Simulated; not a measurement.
Polarisability of neutral berkelium, [Rn] 5f9 7s2, at imaginary frequency. All-electron calculation, non-relativistic Kohn-Sham, exchange-only LDA, spin-polarised, spherical densities, point nucleus; open shells are filled with parallel spins first (spin-orbit coupling, left out, can overturn this in heavy ions); relativity is left out, which matters for an element this heavy. Program: a radial shooting solver on a logarithmic mesh with Libxc functionals. Response by self-consistent Sternheimer equations with the Hartree and adiabatic exchange-only LDA kernel.

| w (hartree) | alpha1(iw) (bohr^3) |
|---|---|
| 0.00266 | 255.8 |
| 0.0143 | 249.6 |
| 0.0360 | 220.7 |
| 0.0697 | 162.5 |
| 0.118 | 100.1 |
| 0.186 | 56.89 |
| 0.280 | 32.77 |
| 0.413 | 19.94 |
| 0.605 | 12.75 |
| 0.892 | 8.238 |
| 1.35 | 5.103 |
| 2.12 | 2.890 |
| 3.59 | 1.415 |
| 6.94 | 0.5307 |
| 17.5 | 0.1184 |

Static values: alpha1 = 256.0 bohr^3 (37.93 angstrom^3; uncoupled 526.0). C6 = 4753, triple-dipole C9 = 875000 atomic units. One-pole (London) frequency 4 C6 / (3 alpha1^2) = 0.097 hartree, against 0.094 for minus the highest occupied eigenvalue. The dipole shielding factor is 0.999, as the force sum rule N/Z = 1.000 demands. Recommended static value: 125 bohr^3 (Schwerdtfeger and Nagle, 2023 table).

The run behind this needed 2 s (wall time) on one thread (processor not recorded).
